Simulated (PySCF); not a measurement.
Isomers of C4H4F2O.

All values: PBE0/pcSseg-1 (PySCF) at GFN2-xTB geometries, gas phase, one conformer each.

(1) Rank by the highest IAO charge on any atom, lowest value first.
A. `[CH2:1]=[CH:2][C:3](=[O:4])[CH:5]([F:6])[F:7]` with C1–C2–C3–O4 -1°, C2–C3–C5–F6 60°
B. `[CH3:1]/[C:2]([F:3])=[CH:4]/[C:5](=[O:6])[F:7]` with C2–C4–C5–O6 0°
C. `[CH3:1][O:2][C:3]1=[C:4]([F:5])[C@@H:6]1[F:7]` with C1–O2–C3–C4 -179°
D. `[CH3:1]/[CH:2]=[C:3](\[F:4])[C:5](=[O:6])[F:7]` with C2–C3–C5–O6 180°

(2) Rank by LUMO energy, lowest first.
A. `[CH3:1]/[CH:2]=[C:3](\[F:4])[C:5](=[O:6])[F:7]` with C2–C3–C5–O6 180°
B. `[CH2:1]=[CH:2][C:3](=[O:4])[CH:5]([F:6])[F:7]` with C1–C2–C3–O4 -1°, C2–C3–C5–F6 60°
C. `[O:1]=[C:2]([F:3])[C@@H:4]1[CH2:5][C@H:6]1[F:7]` with O1–C2–C4–C5 31°
D. `[CH3:1]/[C:2]([F:3])=[CH:4]/[C:5](=[O:6])[F:7]` with C2–C4–C5–O6 0°
E. `[CH3:1][O:2][C:3]1=[C:4]([F:5])[C@@H:6]1[F:7]` with C1–O2–C3–C4 -179°

(3) Rank by HOMO energy, lowest first.
A. `[CH3:1]/[CH:2]=[C:3](\[F:4])[C:5](=[O:6])[F:7]` with C2–C3–C5–O6 180°
B. `[CH2:1]=[CH:2][C:3](=[O:4])[CH:5]([F:6])[F:7]` with C1–C2–C3–O4 -1°, C2–C3–C5–F6 60°
C. `[O:1]=[C:2]([F:3])[C@@H:4]1[CH2:5][C@H:6]1[F:7]` with O1–C2–C4–C5 31°
D. `[CH3:1][O:2][C:3]1=[C:4]([F:5])[C@@H:6]1[F:7]` with C1–O2–C3–C4 -179°

Results:

(1) C (+0.207 e), A (+0.401 e), D (+0.585 e), B (+0.601 e).

(2) B (-2.43 eV), A (-2.02 eV), D (-1.77 eV), C (-0.72 eV), E (0.93 eV).

(3) C (-9.01 eV), A (-8.28 eV), B (-8.05 eV), D (-7.28 eV).

All values together:

| SMILES | μ (D) | HOMO (eV) | LUMO (eV) | lowest IAO charge (e) | highest IAO charge (e) | lowest Hirshfeld charge (e) | highest Hirshfeld charge (e) |
| --- | --- | --- | --- | --- | --- | --- | --- |
| C/C(=C/F)C(=O)F | 4.28 | -8.20 | -1.83 | -0.418 (C) | +0.597 (C) | -0.228 (O) | +0.222 (C) |
| C=CC(=O)C(F)F | 1.57 | -8.05 | -2.43 | -0.387 (O) | +0.401 (C) | -0.211 (O) | +0.143 (C) |
| C/C(F)=C/C(=O)F | 5.10 | -8.37 | -1.77 | -0.449 (C) | +0.601 (C) | -0.234 (O) | +0.216 (C) |
| C/C=C(\F)C(=O)F | 4.15 | -8.28 | -2.02 | -0.430 (C) | +0.585 (C) | -0.216 (O) | +0.217 (C) |
| O=C(F)[C@@H]1C[C@H]1F | 2.26 | -9.01 | -0.72 | -0.403 (O) | +0.615 (C) | -0.229 (O) | +0.238 (C) |
| COC1=C(F)[C@@H]1F | 3.17 | -7.28 | 0.93 | -0.345 (F) | +0.207 (C) | -0.154 (F) | +0.062 (H) |

Conformers: `[CH3:1]/[C:2](=[CH:3]/[F:4])[C:5](=[O:6])[F:7]` with C1–C2–C5–O6 -179°; `[CH2:1]=[CH:2][C:3](=[O:4])[CH:5]([F:6])[F:7]` with C1–C2–C3–O4 -1°, C2–C3–C5–F6 60°; `[CH3:1]/[C:2]([F:3])=[CH:4]/[C:5](=[O:6])[F:7]` with C2–C4–C5–O6 0°; `[CH3:1]/[CH:2]=[C:3](\[F:4])[C:5](=[O:6])[F:7]` with C2–C3–C5–O6 180°; `[O:1]=[C:2]([F:3])[C@@H:4]1[CH2:5][C@H:6]1[F:7]` with O1–C2–C4–C5 31°; `[CH3:1][O:2][C:3]1=[C:4]([F:5])[C@@H:6]1[F:7]` with C1–O2–C3–C4 -179°.

Run times: 6 timed runs behind this (PBE0/pcSseg-1 NMR shielding; inputs of 11 atoms) needed 8.9 to 22 s of wall time each (median 11 s), on one thread of various AMD EPYC and Arm Neoverse processors (where recorded). Some hosts were shared with other jobs.
